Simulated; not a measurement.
Question: Coulomb parameter of the 3d shell of neutral vanadium in the model configuration [Ar] 3d2 4s2 4p1, as a second difference U = [E(n + 0.5) + E(n - 0.5) - 2 E(n)] / (0.5)^2 with all orbitals relaxed. "Bare": the charge of the atom changes with n. "Screened": the 4p shell takes up the change at fixed total charge, which measures U(3d,3d) + U(4p,4p) - 2 U(3d,4p). Calculated with a radial shooting solver on a logarithmic mesh with Libxc functionals: Dirac Kohn-Sham, PBEsol, spin-unpolarised, spherical densities, finite nucleus; open shells are shared between the two j in proportion to 2j + 1; Fermi nuclear charge, rms radius 3.6002 fm. Estimate both.

Answer: U(bare) = 11.790 eV, U(screened by 4p) = 4.828 eV, against the Slater integral F0(3d,3d) = 19.911 eV with frozen orbitals. The step up makes a negative ion, whose loosely bound charge lowers the bare value.

Time and hardware: 5 timed runs behind this took 0.1 to 0.12 s of wall time each (median 0.11 s), on one thread (processor not recorded).
